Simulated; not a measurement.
Input:

Input:
```yaml
crystal:
  periodic: [false, false, false]
  atoms:
    - {symbol: Y, position_ang: [0.44514175, 0.31542447, -0.24083734]}
    - {symbol: O, position_ang: [-0.54121607, 1.54806852, -1.13080838]}
    - {symbol: Cl, position_ang: [-0.76651763, -1.45212367, 1.08465432]}
basis:
  gaussian:
    orbitals: def2-TZVP
hamiltonian:
  xc: {name: PBE0}
relax: {f_tol: 0.003, max_steps: 100}
```

Problem. Predict the final energy.

Solution. -573.65562 Eh (PBE0/def2-TZVP). The basis has 108 functions.
